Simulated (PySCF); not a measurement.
All values below come from ωB97X-D3(BJ)/def2-TZVP // B3LYP-D3(BJ)/def2-SVP run with PySCF.

```python
import json, numpy as np
from pyscf import gto, dft
from fastk import lowrank_exchange
atoms = """
C     -0.146710    -0.660408     2.871232
C     -0.774674    -1.008123     1.518030
Ge    -0.000318    -0.000947    -0.000138
C      1.956284    -0.297441    -0.052853
C      2.352818    -1.774963    -0.130945
C     -0.371693     1.930126     0.227697
C      0.109217     2.791450    -0.944171
C     -0.811031    -0.628189    -1.693761
C     -2.314500    -0.353117    -1.795272
H     -0.267525     0.408994     3.111516
H     -0.598850    -1.233040     3.698960
H      0.935307    -0.873054     2.881632
H     -0.660611    -2.084782     1.304270
H     -1.860555    -0.813220     1.534668
H      2.395244     0.173659     0.843409
H      2.359077     0.256746    -0.917742
H      3.447363    -1.910672    -0.163020
H      1.938561    -2.258972    -1.030999
H      1.980406    -2.340273     0.739575
H     -1.458502     2.051450     0.376108
H      0.103601     2.257437     1.168093
H      1.197530     2.698765    -1.095618
H     -0.374424     2.494518    -1.889695
H     -0.107892     3.862208    -0.789866
H     -0.609099    -1.709024    -1.785532
H     -0.272609    -0.144824    -2.527049
H     -2.872523    -0.844295    -0.980823
H     -2.740348    -0.715777    -2.746379
H     -2.533542     0.725770    -1.731328
"""
def scf(charge, spin, dm0=None):
    mol = gto.M(atom=atoms, basis='def2-tzvp', ecp={}, charge=charge, spin=spin, verbose=4, max_memory=5040)
    mf = dft.KS(mol, xc='wb97x-d3bj').density_fit(auxbasis="def2-universal-jkfit")
    mf.grids.level = 3
    mf.conv_tol = 1e-8
    mf.max_cycle = 60
    mf.kernel(dm0)
    if not mf.converged:
        mf = mf.newton().run(mf.mo_coeff, mf.mo_occ).undo_soscf()
    return mf
mf = scf(0, 0)
lowrank_exchange(mf)  # same exchange matrices as the stock routine, built faster for response steps
e, occ = np.ravel(mf.mo_energy), np.ravel(mf.mo_occ)
ev = 27.211386245988
occupied, empty = np.sort(e[occ > 0]) * ev, np.sort(e[occ == 0]) * ev
print("highest occupied levels (eV):", np.round(occupied[-6:], 3))
print("lowest empty levels (eV):", np.round(empty[:6], 3))
res = dict(converged=bool(mf.converged), energy=mf.e_tot, dispersion=float(mf.get_dispersion()) if mf.do_disp() else 0.0, nlc=bool(mf.do_nlc()), nao=mf.mol.nao, cycles=mf.cycles,
           occupied=occupied[-8:].tolist(), empty=empty[:8].tolist(), dipole=mf.dip_moment().tolist(), s2=float(mf.spin_square()[0]),
           mulliken=mf.mulliken_pop(verbose=3)[1].tolist(), meta_lowdin=mf.mulliken_meta(verbose=3)[1].tolist())
mf.grids = dft.gen_grid.Grids(mf.mol).set(level=1).build()  # coarser grid for the response steps
for singlet, n in ((True, 6), (False, 3)):
    td = mf.TDA(); td.singlet = singlet; td.nstates = n; td.conv_tol = 1e-4; td.kernel(); td.analyze(verbose=3)
    res["singlets" if singlet else "triplets"] = dict(e=(td.e * ev).tolist(), converged=np.ravel(td.converged).tolist(), f=td.oscillator_strength().tolist() if singlet else None)
dm = mf.make_rdm1()
res["vertical"] = []
for charge, spin in [(1, 1)]:
    ion = scf(charge, spin, np.array([dm / 2, dm / 2]) if dm.ndim == 2 else dm.sum(0))
    res["vertical"].append(dict(charge=charge, spin=spin, energy=ion.e_tot, converged=bool(ion.converged), s2=float(ion.spin_square()[0]), homo=float(np.ravel(ion.mo_energy)[np.ravel(ion.mo_occ) > 0].max() * ev)))
json.dump(res, open("result.json", "w"))
```

Output (fastk is a local helper that only speeds up exchange builds; the second block of atomic charges is the meta-Löwdin one):

```
nuclear repulsion = 827.032293186219
number of shells = 184
number of NR pGTOs = 628
number of NR cGTOs = 416
basis = def2-tzvp
ecp = {}

******** <class 'pyscf.df.df_jk.DFRKS'> ********
method = DFRKS
initial guess = minao
damping factor = 0
level_shift factor = 0
DIIS = <class 'pyscf.scf.diis.CDIIS'>
diis_start_cycle = 1
diis_space = 8
diis_damp = 0
SCF conv_tol = 1e-08
SCF conv_tol_grad = None
SCF max_cycles = 60
direct_scf = False
XC library pyscf.dft.libxc version 7.1.2
    S. Lehtola, C. Steigemann, M. J. T. Oliveira, and M. A. L. Marques,  SoftwareX 7, 1–5 (2018)
XC functionals = wb97x-d3bj
    N. Mardirossian and M. Head-Gordon,  Phys. Chem. Chem. Phys. 16, 9904–9924 (2014)
radial grids:
    Treutler-Ahlrichs [JCP 102, 346 (1995); DOI:10.1063/1.469408] (M4) radial grids

becke partition: Becke, JCP 88, 2547 (1988); DOI:10.1063/1.454033
grids dens level: 3
symmetrized grids: False
small_rho_cutoff = 0
Initial guess from minao.
tot grids = 329744
******** <class 'pyscf.df.df.DF'> ********
auxbasis = def2-universal-jkfit
Create RSH-DF object <pyscf.df.df.DF object at 0x111919fc3990> for omega=0.3
******** <class 'pyscf.df.df.DF'> ********
auxbasis = auxmol.basis = def2-universal-jkfit
Calc dispersion correction with DFTD3.
Parameters: xc=wb97x, version=d3bj, atm=False
init E= -2394.16353613139
  HOMO = -0.293674434838412  LUMO = 0.0358462576514943  gap/eV = 8.96671
cycle= 1 E= -2394.14846500187  delta_E= 0.0151  |g|= 0.643  |ddm|= 3.67
  HOMO = -0.347015758812408  LUMO = 0.102565776650002  gap/eV = 12.23374
cycle= 2 E= -2394.17140644688  delta_E= -0.0229  |g|= 0.611  |ddm|= 0.738
  HOMO = -0.35747136048906  LUMO = 0.0984795243325374  gap/eV = 12.40706
cycle= 3 E= -2394.20082151701  delta_E= -0.0294  |g|= 0.0415  |ddm|= 0.321
  HOMO = -0.363168833888482  LUMO = 0.0978988024971187  gap/eV = 12.54629
cycle= 4 E= -2394.20121170588  delta_E= -0.00039  |g|= 0.019  |ddm|= 0.0781
  HOMO = -0.360329072613056  LUMO = 0.0988447303538072  gap/eV = 12.49476
cycle= 5 E= -2394.20130025652  delta_E= -8.86e-05  |g|= 0.00191  |ddm|= 0.0162
  HOMO = -0.360575934160337  LUMO = 0.0988098280263643  gap/eV = 12.50052
cycle= 6 E= -2394.20130191495  delta_E= -1.66e-06  |g|= 0.000286  |ddm|= 0.00551
  HOMO = -0.360590226057854  LUMO = 0.0988080277786974  gap/eV = 12.50086
cycle= 7 E= -2394.20130195227  delta_E= -3.73e-08  |g|= 0.000122  |ddm|= 0.000853
  HOMO = -0.360595185374148  LUMO = 0.0988081788152076  gap/eV = 12.50100
cycle= 8 E= -2394.20130195697  delta_E= -4.69e-09  |g|= 2.93e-05  |ddm|= 0.000241
  HOMO = -0.360592783337134  LUMO = 0.0988080557478416  gap/eV = 12.50093
Extra cycle  E= -2394.20130195728  delta_E= -3.17e-10  |g|= 1.87e-05  |ddm|= 8.92e-05
converged SCF energy = -2394.20130195728
highest occupied levels (eV): [-12.243 -12.242 -11.889  -9.816  -9.812  -9.812]
lowest empty levels (eV): [2.689 3.056 3.254 3.254 4.098 4.355]
Calc dispersion correction with DFTD3.
Parameters: xc=wb97x, version=d3bj, atm=False
Dipole moment(X, Y, Z, Debye):  0.00004, -0.00045,  0.00001
 ** Mulliken atomic charges  **
charge of    0C =     -0.35150
charge of    1C =     -0.27274
charge of    2Ge =      0.23191
charge of    3C =     -0.27306
charge of    4C =     -0.35147
charge of    5C =     -0.27326
charge of    6C =     -0.35142
charge of    7C =     -0.27289
charge of    8C =     -0.35141
charge of    9H =      0.11255
charge of   10H =      0.11855
charge of   11H =      0.11168
charge of   12H =      0.11389
charge of   13H =      0.10972
charge of   14H =      0.11391
charge of   15H =      0.10979
charge of   16H =      0.11855
charge of   17H =      0.11255
charge of   18H =      0.11168
charge of   19H =      0.11397
charge of   20H =      0.10977
charge of   21H =      0.11259
charge of   22H =      0.11167
charge of   23H =      0.11855
charge of   24H =      0.10976
charge of   25H =      0.11389
charge of   26H =      0.11249
charge of   27H =      0.11855
charge of   28H =      0.11172
 ** Mulliken atomic charges  **
charge of    0C =     -0.30715
charge of    1C =     -0.39914
charge of    2Ge =      0.80679
charge of    3C =     -0.39914
charge of    4C =     -0.30714
charge of    5C =     -0.39914
charge of    6C =     -0.30715
charge of    7C =     -0.39915
charge of    8C =     -0.30713
charge of    9H =      0.09953
charge of   10H =      0.10261
charge of   11H =      0.09873
charge of   12H =      0.10163
charge of   13H =      0.10209
charge of   14H =      0.10161
charge of   15H =      0.10210
charge of   16H =      0.10261
charge of   17H =      0.09951
charge of   18H =      0.09875
charge of   19H =      0.10163
charge of   20H =      0.10209
charge of   21H =      0.09955
charge of   22H =      0.09872
charge of   23H =      0.10260
charge of   24H =      0.10210
charge of   25H =      0.10162
charge of   26H =      0.09950
charge of   27H =      0.10261
charge of   28H =      0.09875
tot grids = 98296

******** <class 'pyscf.tdscf.rks.TDA'> for <class 'pyscf.df.df_jk.DFRKS'> ********
nstates = 6 singlet
deg_eia_thresh = 1.000e-03
wfnsym = None
conv_tol = 0.0001
eigh lindep = 1e-12
eigh level_shift = 0
eigh max_cycle = 100

Excitation energies (eV)
[7.97342987 7.97350761 8.05317336 8.41763796 8.67142005 8.68455112]

** Singlet excitation energies and oscillator strengths **
Excited State   1:      7.97343 eV    155.50 nm  f=0.0397
Excited State   2:      7.97351 eV    155.50 nm  f=0.0397
Excited State   3:      8.05317 eV    153.96 nm  f=0.0192
Excited State   4:      8.41764 eV    147.29 nm  f=0.0000
Excited State   5:      8.67142 eV    142.98 nm  f=0.0000
Excited State   6:      8.68455 eV    142.76 nm  f=0.0234

******** <class 'pyscf.tdscf.rks.TDA'> for <class 'pyscf.df.df_jk.DFRKS'> ********
nstates = 3 triplet
deg_eia_thresh = 1.000e-03
wfnsym = None
conv_tol = 0.0001
eigh lindep = 1e-12
eigh level_shift = 0
eigh max_cycle = 100

Excitation energies (eV)
[7.67986308 7.67994591 7.77506121]

** Triplet excitation energies and oscillator strengths **
Excited State   1:      7.67986 eV    161.44 nm  f=0.0000
Excited State   2:      7.67995 eV    161.44 nm  f=0.0000
Excited State   3:      7.77506 eV    159.46 nm  f=0.0000

nuclear repulsion = 827.032293186219
number of shells = 184
number of NR pGTOs = 628
number of NR cGTOs = 416
basis = def2-tzvp
ecp = {}

******** <class 'pyscf.df.df_jk.DFUKS'> ********
method = DFUKS
initial guess = minao
damping factor = 0
level_shift factor = 0
DIIS = <class 'pyscf.scf.diis.CDIIS'>
diis_start_cycle = 1
diis_space = 8
diis_damp = 0
SCF conv_tol = 1e-08
SCF conv_tol_grad = None
SCF max_cycles = 60
direct_scf = False
number electrons alpha = 50  beta = 49
XC library pyscf.dft.libxc version 7.1.2
    S. Lehtola, C. Steigemann, M. J. T. Oliveira, and M. A. L. Marques,  SoftwareX 7, 1–5 (2018)
XC functionals = wb97x-d3bj
    N. Mardirossian and M. Head-Gordon,  Phys. Chem. Chem. Phys. 16, 9904–9924 (2014)
radial grids:
    Treutler-Ahlrichs [JCP 102, 346 (1995); DOI:10.1063/1.469408] (M4) radial grids

becke partition: Becke, JCP 88, 2547 (1988); DOI:10.1063/1.454033
grids dens level: 3
symmetrized grids: False
small_rho_cutoff = 0
tot grids = 329744
******** <class 'pyscf.df.df.DF'> ********
auxbasis = def2-universal-jkfit
Create RSH-DF object <pyscf.df.df.DF object at 0x1118f09768d0> for omega=0.3
******** <class 'pyscf.df.df.DF'> ********
auxbasis = auxmol.basis = def2-universal-jkfit
Calc dispersion correction with DFTD3.
Parameters: xc=wb97x, version=d3bj, atm=False
init E= -2394.20130195728
  alpha nocc = 50  HOMO = -0.360594453025532  LUMO = 0.0988079891026954

WARN: beta  nocc = 49  HOMO -0.360595112445421 >= LUMO -0.360594453025532

WARN: HOMO -0.360594453025532 >= LUMO -0.360594453025532

cycle= 1 E= -2393.82022505222  delta_E= 0.381  |g|= 0.21  |ddm|= 0.52
  alpha nocc = 50  HOMO = -0.587258200173728  LUMO = -0.0655317499150638
  beta  nocc = 49  HOMO = -0.569379046784654  LUMO = -0.401086447703957
  HOMO = -0.569379046785  LUMO = -0.401086447704  gap/eV = 4.57947
cycle= 2 E= -2393.83873072393  delta_E= -0.0185  |g|= 0.169  |ddm|= 0.445
  alpha nocc = 50  HOMO = -0.550002004137783  LUMO = -0.0444684003190929
  beta  nocc = 49  HOMO = -0.525205310890847  LUMO = -0.347960789217371
  HOMO = -0.525205310891  LUMO = -0.347960789217  gap/eV = 4.82307
cycle= 3 E= -2393.85270663326  delta_E= -0.014  |g|= 0.0271  |ddm|= 0.119
  alpha nocc = 50  HOMO = -0.544485598981317  LUMO = -0.0416948671712997
  beta  nocc = 49  HOMO = -0.519275342310623  LUMO = -0.339017894346224
  HOMO = -0.519275342311  LUMO = -0.339017894346  gap/eV = 4.90505
cycle= 4 E= -2393.85313316701  delta_E= -0.000427  |g|= 0.0126  |ddm|= 0.0415
  alpha nocc = 50  HOMO = -0.544835719184779  LUMO = -0.0411277852547543
  beta  nocc = 49  HOMO = -0.518654645131953  LUMO = -0.336043483108572
  HOMO = -0.518654645132  LUMO = -0.336043483109  gap/eV = 4.96910
cycle= 5 E= -2393.85331680849  delta_E= -0.000184  |g|= 0.00519  |ddm|= 0.0275
  alpha nocc = 50  HOMO = -0.545254787337636  LUMO = -0.0411989675424694
  beta  nocc = 49  HOMO = -0.518962758567108  LUMO = -0.335179216400824
  HOMO = -0.518962758567  LUMO = -0.335179216401  gap/eV = 5.00100
cycle= 6 E= -2393.85337194108  delta_E= -5.51e-05  |g|= 0.00217  |ddm|= 0.0138
  alpha nocc = 50  HOMO = -0.545485302389554  LUMO = -0.0412868052361131
  beta  nocc = 49  HOMO = -0.519120551282331  LUMO = -0.334933952876924
  HOMO = -0.519120551282  LUMO = -0.334933952877  gap/eV = 5.01197
cycle= 7 E= -2393.85338246464  delta_E= -1.05e-05  |g|= 0.000858  |ddm|= 0.00551
  alpha nocc = 50  HOMO = -0.54550318119485  LUMO = -0.0413426622029278
  beta  nocc = 49  HOMO = -0.51920999374708  LUMO = -0.334910058689125
  HOMO = -0.519209993747  LUMO = -0.334910058689  gap/eV = 5.01506
cycle= 8 E= -2393.85338470272  delta_E= -2.24e-06  |g|= 0.000459  |ddm|= 0.00258
  alpha nocc = 50  HOMO = -0.545419681824648  LUMO = -0.0413453073402284
  beta  nocc = 49  HOMO = -0.519206038743051  LUMO = -0.334900583169155
  HOMO = -0.519206038743  LUMO = -0.334900583169  gap/eV = 5.01521
cycle= 9 E= -2393.85338573371  delta_E= -1.03e-06  |g|= 0.000375  |ddm|= 0.00144
  alpha nocc = 50  HOMO = -0.545335243370423  LUMO = -0.0413549620049274
  beta  nocc = 49  HOMO = -0.519205752347625  LUMO = -0.334901051902357
  HOMO = -0.519205752348  LUMO = -0.334901051902  gap/eV = 5.01519
cycle= 10 E= -2393.85338679316  delta_E= -1.06e-06  |g|= 0.000387  |ddm|= 0.00151
  alpha nocc = 50  HOMO = -0.545322644656816  LUMO = -0.041358398861591
  beta  nocc = 49  HOMO = -0.519210393413303  LUMO = -0.334903463266798
  HOMO = -0.519210393413  LUMO = -0.334903463267  gap/eV = 5.01525
cycle= 11 E= -2393.85338698793  delta_E= -1.95e-07  |g|= 0.000383  |ddm|= 0.00028
  alpha nocc = 50  HOMO = -0.545277781396882  LUMO = -0.0413598277625489
  beta  nocc = 49  HOMO = -0.519201909663093  LUMO = -0.33489772212031
  HOMO = -0.519201909663  LUMO = -0.33489772212  gap/eV = 5.01517
cycle= 12 E= -2393.85338742793  delta_E= -4.4e-07  |g|= 0.000392  |ddm|= 0.000628
  alpha nocc = 50  HOMO = -0.54595495128246  LUMO = -0.0412873751102537
  beta  nocc = 49  HOMO = -0.519206445323023  LUMO = -0.334881800602261
  HOMO = -0.519206445323  LUMO = -0.334881800602  gap/eV = 5.01573
cycle= 13 E= -2393.85338000603  delta_E= 7.42e-06  |g|= 0.000362  |ddm|= 0.0112
  alpha nocc = 50  HOMO = -0.547451095687552  LUMO = -0.0411515619621858
  beta  nocc = 49  HOMO = -0.519206041499878  LUMO = -0.334697329472384
  HOMO = -0.5192060415  LUMO = -0.334697329472  gap/eV = 5.02074
cycle= 14 E= -2393.85336657865  delta_E= 1.34e-05  |g|= 0.000246  |ddm|= 0.0263
  alpha nocc = 50  HOMO = -0.548518777824419  LUMO = -0.0410791139995441
  beta  nocc = 49  HOMO = -0.519214620629827  LUMO = -0.33457933557326
  HOMO = -0.51921462063  LUMO = -0.334579335573  gap/eV = 5.02418
cycle= 15 E= -2393.85335953013  delta_E= 7.05e-06  |g|= 0.000196  |ddm|= 0.0228
  alpha nocc = 50  HOMO = -0.548587883746011  LUMO = -0.0410692625675529
  beta  nocc = 49  HOMO = -0.519218293500663  LUMO = -0.334706533231845
  HOMO = -0.519218293501  LUMO = -0.334706533232  gap/eV = 5.02082
cycle= 16 E= -2393.85335837372  delta_E= 1.16e-06  |g|= 0.000145  |ddm|= 0.00612
  alpha nocc = 50  HOMO = -0.548611209255315  LUMO = -0.0410539193755841
  beta  nocc = 49  HOMO = -0.51921951638612  LUMO = -0.334739812359306
  HOMO = -0.519219516386  LUMO = -0.334739812359  gap/eV = 5.01995
cycle= 17 E= -2393.85335694776  delta_E= 1.43e-06  |g|= 0.000119  |ddm|= 0.0126
  alpha nocc = 50  HOMO = -0.548609510878728  LUMO = -0.0410527779059822
  beta  nocc = 49  HOMO = -0.519217706491586  LUMO = -0.335053321439659
  HOMO = -0.519217706492  LUMO = -0.33505332144  gap/eV = 5.01137
cycle= 18 E= -2393.85335675033  delta_E= 1.97e-07  |g|= 5.75e-05  |ddm|= 0.00627
  alpha nocc = 50  HOMO = -0.548610350277264  LUMO = -0.0410528039667239
  beta  nocc = 49  HOMO = -0.519221332695603  LUMO = -0.334953684771961
  HOMO = -0.519221332696  LUMO = -0.334953684772  gap/eV = 5.01418
cycle= 19 E= -2393.85335674995  delta_E= 3.79e-10  |g|= 2.51e-05  |ddm|= 0.000297
  alpha nocc = 50  HOMO = -0.548606061627348  LUMO = -0.041051472310992
  beta  nocc = 49  HOMO = -0.519217362869618  LUMO = -0.334954088153442
  HOMO = -0.51921736287  LUMO = -0.334954088153  gap/eV = 5.01406
Extra cycle  E= -2393.85335675078  delta_E= -8.34e-10  |g|= 1.8e-05  |ddm|= 4.25e-05
converged SCF energy = -2393.85335675078  <S^2> = 0.75919464  2S+1 = 2.0091736
```

Cost: around 30 core-minutes (rough).
